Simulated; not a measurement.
Start from `CO[Si@@H](N)[Si@H](N)F` and change one atom or group (the configuration at a centre changes too) to get `C[Si@H](N)[Si@@H](N)F`.

PBE0-D4/def2-TZVP geometries, multiplicity 1. Each molecule was computed in one conformer, which needn't be the lowest.

```
                                          property  `CO[Si@@H](N)[Si@H](N)F`
                 HOMO energy (PBE/def2-TZVPP) / eV                     -6.07
size of the dipole moment (ωB97M-V/def2-TZVPP) / D                      1.08
              HOMO–LUMO gap (PBE0/def2-TZVPP) / eV                      7.43
             HOMO energy (ωB97M-V/def2-TZVPP) / eV                     -9.54
    size of the dipole moment (PBE/def2-TZVPP) / D                      1.07
                 LUMO energy (PBE/def2-TZVPP) / eV                     -0.82
```

Task: Give the same properties after the change, and the shifts. (Estimate.)

Result: the program gave:
```csv
property,`C[Si@H](N)[Si@@H](N)F`,shift
HOMO energy (PBE/def2-TZVPP) / eV,-5.84,0.23
size of the dipole moment (ωB97M-V/def2-TZVPP) / D,2.27,1.19
HOMO–LUMO gap (PBE0/def2-TZVPP) / eV,7.14,-0.29
HOMO energy (ωB97M-V/def2-TZVPP) / eV,-9.35,0.19
size of the dipole moment (PBE/def2-TZVPP) / D,2.32,1.25
LUMO energy (PBE/def2-TZVPP) / eV,-0.86,-0.04
```

With PBE0 the HOMO rises by 0.25 eV and the LUMO falls by 0.05 eV, so the gap narrows by about 0.30 eV. PBE moves the HOMO by 0.23 eV and ωB97M-V by 0.19 eV. Dipoles are sizes alone; their direction can turn.

Positive LUMOs are unbound, so they and the gaps depend on the basis.

Wall times of runs on species here (15 to 16 atoms): PBE0-D4/def2-TZVPP single point (2 runs), 2 to 6 s each on one NVIDIA H100 GPU, with 2 to 3 threads; PBE0-D4/def2-TZVP vibrational analysis, 3.7 min on one NVIDIA H100 GPU, with 3 threads. The processor was AMD EPYC 7R13 (where recorded). Some hosts and some GPUs were shared with other jobs. The program was a development build.
